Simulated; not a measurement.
Isolated molecules relaxed with PBE0-D4/def2-TZVP; ΔE leaves out vibrations. CBS: MP2 limit from def2 TZ/QZ plus the TZ coupled-cluster correction, frozen cores. This one scheme is used for every species. DFT in def2-TZVPP. B3LYP here is the variant with VWN-RPA as its local correlation; programs differ in this. One conformer a species, not always the lowest.

Reaction (redistribution): `C#C[SiH2]P` + `F[SiH2]S[SiH3]` → `C#C[SiH2]S[SiH3]` + `F[SiH2]P`

| level | ΔE (kcal/mol) |
| --- | --- |
| PBE-D4 | 2.1 |
| ωB97M-V | 2.0 |
| r2SCAN | 2.3 |
| B3LYP | 2.7 |
| MP2/def2-TZVPP | 1.8 |
| MP2/def2-QZVPP | 1.8 |
| MP2/CBS(def2) | 1.7 |
| CCSD/CBS(def2) | 2.0 |

Q: What does CCSD(T)/CBS give? (Best estimate.)

A: The calculation gave: +1.9 kcal/mol. The listed levels differ from it by 0.2, 0.1, 0.4, 0.8, -0.1, -0.1, -0.2, 0.1 kcal/mol.

Largest T1 diagnostic among the species: 0.014.

CCSD(T)/CBS has its own doubt, a few kJ/mol and more with outer-core shells, so smaller differences from it don't rank the levels.

Wall times of runs on species here: PBE0-D4/def2-TZVP vibrational analysis (3 runs), 61 s to 8.5 min each. They ran on 2 threads of Arm Neoverse V1 (where recorded). Some shared hosts; development build.
